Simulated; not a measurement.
C$_{2}$H$_{7}$ClOSi, SMILES `OCC[SiH2]Cl` at its PBE0-D4/def2-TZVP geometry, where that method's forces vanish. Charge 0, multiplicity 1.

```xyz
12

O     0.0018   -1.4429   -1.9452
C     0.4635   -0.5119   -0.9896
C    -0.5249   -0.2835    0.1423
Si    0.0868    0.8443    1.4970
Cl    0.4539    2.7219    0.7253
H    -0.7812   -1.0797   -2.3670
H     0.7184    0.4442   -1.4647
H     1.3928   -0.9339   -0.5984
H    -0.7808   -1.2446    0.6048
H    -1.4592    0.1404   -0.2461
H     1.3606    0.3533    2.0779
H    -0.9319    0.9923    2.5637
```

(1) What forces (eV/Å) does ωB97M-V/def2-TZVPP give on these atoms? (Best estimate.)

Answers

(1) The calculation gave: 
```
O1  -0.146 -0.115 -0.178
C2   0.259  0.197  0.106
C3  -0.135  0.015  0.135
Si4  0.009 -0.114  0.187
Cl5  0.008  0.043 -0.034
H6   0.042 -0.037  0.009
H7  -0.020 -0.080  0.033
H8  -0.069  0.038 -0.027
H9   0.018  0.063 -0.042
H10  0.063 -0.035  0.015
H11 -0.149  0.049 -0.074
H12  0.121 -0.025 -0.132
```

Wall-clock times of runs on this molecule (12 atoms): PBE0-D4/def2-TZVPP single point, 3.6 s; PBE0-D4/def2-TZVP vibrational analysis, 3.6 min. They ran on 4 threads of Arm Neoverse V1 (where recorded). Some hosts were shared, so the times are rough. The program was a development build.
